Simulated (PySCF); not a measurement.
C2H3GaO2

The system: C2H3GaO2, a small molecule; neutral, singlet. The structure, one conformer, was relaxed in the gas phase by PBE0-D3(BJ)/def2-SVP. No frequency run checks that it is a minimum.

SMILES: C#[C][Ga]([OH])[OH]

```xyz
8

O    -1.486    1.179   -1.193
Ga   -0.083    0.323   -0.537
O     1.377    0.373   -1.551
C    -0.166   -0.573    1.133
C    -0.197   -1.158    2.201
H    -1.308    1.590   -2.045
H     2.136   -0.091   -1.182
H    -0.227   -1.673    3.145
```
(Å; atoms numbered from 1)

Shieldings: GIAO PBE0/pcSseg-2. Shifts are against computed references at the same level: C TMS (σ 184.1 ppm), H TMS (σ 31.24 ppm). Core levels by delta-SCF with SCAN, pcX-2 on the ionised atom and pcseg-1 elsewhere, spin-free X2C; from the vacuum level, for chosen atoms.

Question: Give the NMR and core-level values of the distinct atoms.

Answer: 
```
atoms   bonded to  σ (ppm)  δ (ppm)  core level (eV)
   O1  1 Ga + 1 H    280.9        -        1s 538.10
  Ga2   1 C + 2 O   1450.3        -                -
   O3  1 Ga + 1 H    263.6        -        1s 538.06
   C4  1 C + 1 Ga     97.7     86.4                -
   C5   1 C + 1 H     79.0    105.1                -
   H6         1 O    29.54     1.70                -
   H7         1 O    29.23     2.02                -
   H8         1 C    29.29     1.95                -
```

Values are those of this one static structure; atoms that internal rotation interchanges would show their mean in an NMR spectrum.

Core levels of C4, C5 are left out, their hole states being strongly spin-contaminated.

Question: By CAM-B3LYP/def2-SVPD (TDDFT singlets, Tamm-Dancoff triplets, ionisation by delta-SCF), where does absorption start, and what does vertical ionisation take?

Answer: The first singlet with intensity lies at 6.06 eV (f 0.016); what lies below it is dark. The lowest singlet lies at 5.60 eV (f 0.000), the strongest of the first 6 at 7.12 eV (f 0.019), the lowest triplet at 4.77 eV; vertical ionisation takes 11.07 eV.

Shieldings and excitations lack spin-orbit coupling, which matters at and next to atoms heavier than Zn.

The 3 runs behind this took 3.1 min in all, one thread each of Intel Xeon Platinum 8259CL on a shared host, launched as `OMP_NUM_THREADS=1 python cluster_run.py task.json out`.
